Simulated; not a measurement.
Born–Oppenheimer molecular dynamics of C2H9AlClN (14 atoms, charge 0, multiplicity 1). It starts from a rough guess of a transition structure, not a stationary point.

These are results of UKS B3LYP-D4/STO-3G, not measurements.

```
ensemble                      : NVE (velocity Verlet)
time step                     : 0.5 fs
steps asked                   : 150
starting velocities drawn for : 100 K
seed                          : 331850
```

Frames 5 fs apart, positions in Å, forces in eV/Å.

Velocities at 10.0 fs (Å/ps):

```
Al 9.87 7.25 -6.42
Cl -7.68 -2.05 2.83
H -4.37 10.74 -27.26
H -3.28 38.26 6.27
H 56.02 4.61 -9.98
N 4.92 -13.21 2.42
C -3.35 2.08 10.40
C -6.02 -2.62 -3.26
H -3.72 -3.95 -5.30
H 3.92 12.83 -20.81
H -2.30 12.42 11.89
H 1.69 -1.14 2.42
H 2.54 8.53 -7.78
H -1.41 -14.13 4.00
```

```xyz
14
Properties=species:S:1:pos:R:3:forces:R:3 time_fs=10.0 energy_less_start_eV=-0.868 T=659
Al 0.049 -1.878 0.642 2.10 1.61 -1.72
Cl 2.392 -1.536 -0.136 -2.28 -0.44 0.79
H -0.811 -2.816 -0.180 0.39 0.26 0.18
H 0.001 -1.592 2.098 -0.01 -0.25 0.30
H 1.234 0.133 -0.271 -3.39 -1.58 0.77
N 0.013 0.050 -0.075 3.75 2.55 -1.75
C -0.151 1.226 0.948 0.07 -1.38 -0.26
C -0.494 0.625 -1.478 0.06 -1.16 1.82
H -1.190 1.547 0.984 -0.56 0.22 -0.01
H 0.513 2.072 0.728 0.03 0.13 -0.30
H 0.131 0.795 1.911 0.08 0.04 0.57
H -1.532 0.928 -1.342 -0.53 0.15 -0.14
H -0.426 -0.176 -2.217 0.04 -0.35 -0.34
H 0.108 1.482 -1.800 0.23 0.21 0.10
14
Properties=species:S:1:pos:R:3:forces:R:3 time_fs=15.0 energy_less_start_eV=-1.349 T=963
Al 0.106 -1.836 0.605 1.25 1.02 -0.10
Cl 2.347 -1.548 -0.119 -1.59 -0.78 0.69
H -0.763 -2.718 -0.267 0.38 0.07 0.32
H -0.010 -1.461 2.095 0.10 -0.79 -0.74
H 1.104 -0.011 -0.232 1.36 0.11 -0.28
N 0.066 0.011 -0.077 -2.78 3.46 -0.38
C -0.162 1.226 0.990 0.05 -1.40 -1.41
C -0.520 0.598 -1.475 0.95 -0.85 1.23
H -1.239 1.539 0.962 0.68 -0.37 0.08
H 0.474 2.072 0.638 -0.22 -0.28 0.40
H 0.126 0.867 2.009 -0.09 0.21 -0.62
H -1.577 0.932 -1.345 0.54 -0.33 -0.01
H -0.422 -0.174 -2.278 -0.23 0.15 0.58
H 0.128 1.458 -1.770 -0.40 -0.20 0.24
14
Properties=species:S:1:pos:R:3:forces:R:3 time_fs=20.0 energy_less_start_eV=-1.356 T=972
Al 0.174 -1.784 0.565 -0.06 0.58 -0.36
Cl 2.291 -1.565 -0.098 0.26 -0.87 0.26
H -0.645 -2.624 -0.302 -0.30 -0.78 -0.44
H 0.000 -1.497 1.984 0.09 -0.42 1.03
H 1.240 -0.182 -0.244 -2.23 1.74 0.01
N 0.077 0.032 -0.086 0.77 1.29 0.20
C -0.170 1.197 1.002 0.88 -0.90 -2.75
C -0.527 0.554 -1.444 1.20 -0.08 1.47
H -1.219 1.473 0.958 -0.77 -0.02 0.11
H 0.409 2.048 0.615 0.14 0.34 0.34
H 0.119 0.960 2.026 0.30 -0.61 0.20
H -1.564 0.881 -1.341 -0.45 -0.07 0.33
H -0.456 -0.181 -2.249 0.16 -0.58 -0.01
H 0.087 1.423 -1.707 0.02 0.38 -0.38
14
Properties=species:S:1:pos:R:3:forces:R:3 time_fs=25.0 energy_less_start_eV=-1.668 T=1172
Al 0.240 -1.729 0.524 -2.53 -1.47 0.73
Cl 2.238 -1.588 -0.076 2.16 -0.34 -0.38
H -0.560 -2.660 -0.393 0.36 0.46 0.47
H 0.034 -1.642 2.027 0.14 -0.14 -0.50
H 1.228 -0.028 -0.292 -2.39 0.78 0.51
N 0.077 0.078 -0.089 2.89 -0.12 0.56
C -0.168 1.153 0.968 -0.63 1.29 0.07
C -0.514 0.510 -1.389 -1.00 1.10 -1.14
H -1.271 1.376 0.980 0.80 -0.20 0.09
H 0.367 2.081 0.664 -0.25 -0.15 0.03
H 0.159 0.930 2.017 -0.05 -0.65 -0.88
H -1.589 0.792 -1.272 0.44 -0.29 0.13
H -0.460 -0.277 -2.179 0.31 0.19 0.53
H 0.024 1.434 -1.715 -0.26 -0.47 -0.21
14
Properties=species:S:1:pos:R:3:forces:R:3 time_fs=30.0 energy_less_start_eV=-1.392 T=991
Al 0.285 -1.685 0.488 -2.94 -1.93 1.88
Cl 2.199 -1.613 -0.055 4.29 -0.14 -0.95
H -0.427 -2.625 -0.413 -0.55 0.13 -0.25
H 0.095 -1.810 1.996 -0.10 0.44 -0.56
H 1.107 0.320 -0.314 0.48 -0.93 0.35
N 0.093 0.125 -0.078 2.26 0.24 -0.60
C -0.173 1.129 0.932 -0.51 1.71 2.14
C -0.519 0.482 -1.353 -1.63 0.04 -1.76
H -1.241 1.254 1.026 -1.01 0.24 0.21
H 0.286 2.108 0.720 0.03 0.04 -0.22
H 0.210 0.754 1.881 0.24 -0.02 0.57
H -1.578 0.657 -1.174 -0.72 0.08 -0.22
H -0.398 -0.366 -2.032 0.03 -0.16 -0.44
H -0.071 1.386 -1.778 0.13 0.28 -0.16
14
Properties=species:S:1:pos:R:3:forces:R:3 time_fs=35.0 energy_less_start_eV=-0.935 T=700
Al 0.303 -1.658 0.467 -3.63 -1.64 0.22
Cl 2.189 -1.639 -0.041 5.55 -0.15 -1.24
H -0.411 -2.549 -0.478 -0.67 0.17 -0.28
H 0.127 -1.890 1.887 -0.44 0.41 1.24
H 1.209 0.455 -0.292 -2.16 -1.53 0.40
N 0.134 0.178 -0.076 3.68 0.72 -2.22
C -0.194 1.137 0.942 -1.46 0.59 3.71
C -0.555 0.456 -1.351 -1.08 -0.69 -1.73
H -1.310 1.167 1.108 0.93 0.14 -0.09
H 0.208 2.143 0.735 -0.06 0.04 0.21
H 0.283 0.609 1.812 -0.40 1.57 0.34
H -1.650 0.524 -1.130 0.54 0.07 -0.48
H -0.335 -0.454 -1.953 -0.45 0.54 -0.39
H -0.164 1.364 -1.867 -0.36 -0.23 0.31
14
Properties=species:S:1:pos:R:3:forces:R:3 time_fs=40.0 energy_less_start_eV=-1.655 T=1161
Al 0.290 -1.646 0.451 -3.90 -1.51 1.00
Cl 2.215 -1.666 -0.035 4.31 -0.25 -0.90
H -0.532 -2.427 -0.589 0.19 0.56 0.65
H 0.073 -1.862 1.962 -0.08 0.51 -0.87
H 1.274 0.354 -0.257 -1.30 0.15 -0.29
N 0.200 0.235 -0.101 -0.25 -0.31 0.14
C -0.234 1.158 1.012 1.72 0.54 -0.47
C -0.608 0.418 -1.380 1.30 -0.15 -0.13
H -1.294 1.112 1.183 -1.14 -0.07 0.00
H 0.110 2.187 0.791 -0.32 0.03 0.21
H 0.301 0.756 1.869 0.14 0.24 0.97
H -1.675 0.412 -1.171 -0.53 0.06 0.34
H -0.358 -0.460 -1.983 -0.09 -0.18 -0.53
H -0.312 1.329 -1.910 -0.05 0.39 -0.12
14
Properties=species:S:1:pos:R:3:forces:R:3 time_fs=45.0 energy_less_start_eV=-1.639 T=1153
Al 0.244 -1.645 0.442 -0.82 0.60 0.28
Cl 2.269 -1.695 -0.036 1.60 -0.28 -0.33
H -0.643 -2.207 -0.590 -0.34 -0.55 -0.24
H -0.011 -1.728 1.907 -0.10 0.03 0.15
H 1.357 0.330 -0.326 -2.52 0.50 0.27
N 0.242 0.282 -0.121 0.04 -0.79 0.89
C -0.253 1.187 1.086 0.24 0.25 -0.50
C -0.644 0.377 -1.414 0.22 1.03 0.21
H -1.371 1.049 1.239 1.29 -0.09 -0.27
H -0.048 2.255 0.879 -0.25 0.04 -0.35
H 0.301 0.992 2.057 -0.45 -0.60 -1.17
H -1.735 0.311 -1.158 0.82 -0.04 0.24
H -0.409 -0.466 -2.104 0.20 0.29 0.48
H -0.486 1.345 -1.954 0.07 -0.38 0.33
14
Properties=species:S:1:pos:R:3:forces:R:3 time_fs=50.0 energy_less_start_eV=-1.411 T=1004
Al 0.190 -1.641 0.435 0.85 1.11 -0.88
Cl 2.335 -1.725 -0.038 -0.77 -0.31 0.13
H -0.801 -2.090 -0.607 0.32 -0.57 0.28
H -0.118 -1.580 1.878 -0.02 -0.24 0.47
H 1.295 0.438 -0.432 -1.23 0.46 0.76
N 0.253 0.316 -0.122 -0.78 -0.64 0.28
C -0.261 1.223 1.140 0.42 0.65 -3.71
C -0.669 0.354 -1.439 0.80 1.24 2.01
H -1.296 0.948 1.253 -1.03 -0.50 0.26
H -0.259 2.312 0.901 0.29 -0.36 -0.22
H 0.257 1.093 2.081 0.96 -0.81 0.36
H -1.688 0.199 -1.084 -0.51 -0.17 0.07
H -0.410 -0.439 -2.150 0.46 -0.26 0.21
H -0.631 1.325 -1.949 0.25 0.42 -0.02
14
Properties=species:S:1:pos:R:3:forces:R:3 time_fs=55.0 energy_less_start_eV=-1.233 T=891
Al 0.142 -1.627 0.422 1.69 1.15 0.46
Cl 2.396 -1.758 -0.040 -2.15 -0.19 0.38
H -0.896 -2.106 -0.574 0.59 -0.38 0.29
H -0.221 -1.492 1.922 0.42 -0.42 -0.94
H 1.250 0.640 -0.441 -1.81 -0.53 0.89
N 0.229 0.342 -0.112 0.84 0.55 -0.42
C -0.267 1.260 1.135 -1.25 -2.80 -1.39
C -0.684 0.355 -1.428 -0.01 0.75 1.96
H -1.292 0.790 1.308 1.01 0.90 0.15
H -0.407 2.320 0.869 0.46 0.18 0.03
H 0.351 1.039 2.063 -0.24 0.49 -1.33
H -1.682 0.061 -1.016 0.30 0.27 -0.75
H -0.317 -0.434 -2.124 0.03 0.43 0.37
H -0.729 1.355 -1.925 0.11 -0.40 0.30
14
Properties=species:S:1:pos:R:3:forces:R:3 time_fs=60.0 energy_less_start_eV=-1.288 T=926
Al 0.112 -1.603 0.412 3.60 0.66 -0.62
Cl 2.443 -1.792 -0.039 -2.83 0.03 0.49
H -0.874 -2.221 -0.494 -0.03 -0.32 -0.54
H -0.243 -1.491 1.821 0.01 -0.09 1.00
H 1.146 0.877 -0.365 -1.59 -1.82 0.19
N 0.190 0.364 -0.100 1.14 1.64 -0.43
C -0.292 1.256 1.092 0.05 -0.83 -1.82
C -0.694 0.369 -1.378 0.64 0.11 0.91
H -1.192 0.773 1.419 -1.35 -0.05 0.59
H -0.450 2.327 0.842 0.22 -0.35 0.00
H 0.462 1.064 1.845 0.63 0.47 0.73
H -1.665 -0.033 -1.083 -0.52 0.03 -0.03
H -0.206 -0.360 -2.040 -0.02 0.12 -0.41
H -0.794 1.350 -1.856 0.04 0.39 -0.06
14
Properties=species:S:1:pos:R:3:forces:R:3 time_fs=65.0 energy_less_start_eV=-1.132 T=823
Al 0.110 -1.573 0.397 2.87 -0.60 0.15
Cl 2.470 -1.825 -0.035 -3.04 0.35 0.47
H -0.822 -2.387 -0.504 0.60 0.62 0.09
H -0.243 -1.520 1.868 0.25 0.04 -0.32
H 1.052 0.871 -0.345 0.30 -0.83 -0.31
N 0.143 0.398 -0.088 0.00 -1.41 -0.40
C -0.319 1.227 1.031 0.25 0.76 3.53
C -0.697 0.387 -1.314 -0.87 0.25 -2.32
H -1.225 0.817 1.595 1.20 0.40 -0.96
H -0.452 2.295 0.797 -0.44 0.10 -0.53
H 0.604 1.203 1.696 -1.41 0.02 0.02
H -1.696 -0.097 -1.176 0.64 0.31 0.34
H -0.111 -0.238 -2.024 -0.43 0.24 -0.13
H -0.847 1.393 -1.774 0.09 -0.24 0.37
```

Of the whole run (75 fs, mean temperature of the second half 852 K): The conserved energy stayed within 0.82 meV per atom of its start (net change -0.8 meV per atom), so the integration is sound. The system heated up, since it started high on the potential surface and ran downhill. A run of 0.075 ps of so small a system gives no equilibrium averages. The orbitals stay closed-shell, which can raise the energy where a bond breaks towards radicals; this wasn't checked here. Limits of this set-up: minimal basis.

The run took 9 min on 1 thread of Intel(R) Xeon(R) Platinum 8488C (Sapphire Rapids) (shared host), peak memory 0.17 GiB.
